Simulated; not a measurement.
Cu(IH)(SiH3) (C₃H₇CuN₂Si). Charge 0, multiplicity 1. Geometry r2SCAN-D4/def2-SVP.

```tsv
atom	x (Å)	y (Å)	z (Å)
C1	0.5261	0.1041	0.0180
C2	2.5459	1.0457	0.5423
C3	2.7846	0.0436	-0.3520
Cu4	-1.3433	-0.2777	-0.0491
N5	1.1781	1.0549	0.7429
N6	1.5488	-0.5018	-0.6464
Si7	-3.5831	-0.7302	-0.1275
H8	0.6859	1.6919	1.3592
H9	3.2245	1.7346	1.0386
H10	3.7125	-0.3144	-0.7903
H11	1.3918	-1.2723	-1.2865
H12	-4.3203	-0.6117	1.1875
H13	-3.9546	-2.1208	-0.5914
H14	-4.3967	0.1543	-1.0452
```

Estimate the orbital energies around the gap (eV) with PBE-D4/def2-TZVP, BLYP-D4/def2-TZVP, r2SCAN-D4/def2-TZVP, PBE0-D4/def2-TZVP, ωB97M-V/def2-TZVP.


```csv
orbital,PBE-D4/def2-TZVP,BLYP-D4/def2-TZVP,r2SCAN-D4/def2-TZVP,PBE0-D4/def2-TZVP,ωB97M-V/def2-TZVP
HOMO−5,-5.49,-5.39,-5.61,-7.30,-9.90
HOMO−4,-5.45,-5.34,-5.55,-7.29,-9.90
HOMO−3,-5.29,-5.19,-5.43,-7.25,-9.68
HOMO−2,-5.28,-5.18,-5.40,-7.04,-9.41
HOMO−1,-5.27,-5.16,-5.39,-6.75,-9.28
HOMO,-4.72,-4.58,-4.84,-5.59,-7.66
LUMO,-1.65,-1.51,-1.49,-0.71,1.17
LUMO+1,-1.23,-1.11,-0.98,-0.22,1.35
LUMO+2,-0.72,-0.73,-0.14,0.04,1.78
LUMO+3,-0.51,-0.46,-0.03,0.31,1.90
LUMO+4,0.61,0.58,1.09,1.38,2.51
LUMO+5,0.69,0.68,1.33,1.42,2.80
```

Timing: 5 timed runs behind this (inputs of 14 atoms) took 7 to 31 s of wall time each (median 12 s), on 4 threads of Arm Neoverse N1. Of these: BLYP-D4/def2-TZVP single point, 7 s; wB97M-V/def2-TZVP single point, 31 s. The times give a sense of scale, and aren't a controlled comparison. The hosts were shared, so the times are rough. The program was a development build.
